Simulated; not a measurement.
Basis sets compared for mer-CrBr3(THF)3 (C₁₂H₂₄Br₃CrO₃). Charge 0, multiplicity 4. Geometry PBE-D4/def2-SVP. The program on 2 threads of AMD EPYC 7R13 on a shared host and a share (18 GiB) of an NVIDIA H100 80GB HBM3; times are rough, and most runs start from earlier orbitals.

```csv
atom,x (Å),y (Å),z (Å)
Br1,2.298,-0.280,-1.256
Br2,-2.595,0.036,-0.418
Br3,-0.591,-0.501,-3.301
C4,-0.574,-0.423,2.210
C5,0.241,-0.148,3.470
C6,0.919,1.186,3.128
C7,1.283,0.984,1.662
C8,-0.942,2.863,-0.596
C9,-0.407,4.211,-1.060
C10,0.130,3.867,-2.455
C11,0.787,2.513,-2.228
C12,0.831,-2.980,-0.082
C13,0.246,-4.381,0.040
C14,-0.777,-4.389,-1.106
C15,-1.387,-2.997,-1.008
Cr16,-0.168,-0.145,-0.942
O17,0.207,0.163,1.131
O18,-0.010,1.893,-1.161
O19,-0.294,-2.153,-0.507
H20,-0.723,-1.497,1.981
H21,-1.572,0.064,2.215
H22,-0.393,-0.103,4.377
H23,1.006,-0.938,3.626
H24,0.200,2.025,3.243
H25,1.805,1.407,3.755
H26,1.332,1.912,1.061
H27,2.240,0.439,1.521
H28,-0.958,2.715,0.501
H29,-1.955,2.643,-0.988
H30,-1.196,4.989,-1.066
H31,0.415,4.561,-0.399
H32,-0.707,3.773,-3.177
H33,0.844,4.615,-2.852
H34,0.762,1.831,-3.099
H35,1.830,2.586,-1.856
H36,1.225,-2.553,0.861
H37,1.625,-2.910,-0.852
H38,1.025,-5.163,-0.056
H39,-0.262,-4.518,1.019
H40,-0.262,-4.515,-2.082
H41,-1.540,-5.186,-1.012
H42,-1.723,-2.568,-1.972
H43,-2.216,-2.930,-0.272
```

Single mean-field runs in def2-SVP, def2-TZVP are fitted with def2-universal-jkfit.

Binding counts from free atoms (Br doublet, C triplet, Cr septet, O triplet, H doublet) in the same basis, without a counterpoise term.

| level | functions | energy (Eh) | HOMO (eV) | LUMO (eV) | binding per atom (eV) | wall time |
| --- | --- | --- | --- | --- | --- | --- |
| PBE-D4/def2-SVP | 457 | -9460.7292 | -4.65 | -2.93 | 4.26 | 7 s |
| PBE0-D4/def2-SVP | 457 | -9461.0959 | -6.04 | -2.20 | 4.18 | 9.5 s |

Estimate the rows for PBE-D4/def2-TZVP (with forces), PBE0-D4/def2-TZVP.


| level | functions | energy (Eh) | HOMO (eV) | LUMO (eV) | binding per atom (eV) | wall time |
| --- | --- | --- | --- | --- | --- | --- |
| PBE-D4/def2-TZVP (with forces) | 798 | -9462.5701 | -4.79 | -3.01 | 4.20 | 15 s |
| PBE0-D4/def2-TZVP | 798 | -9462.9227 | -6.23 | -2.17 | 4.12 | 17 s |
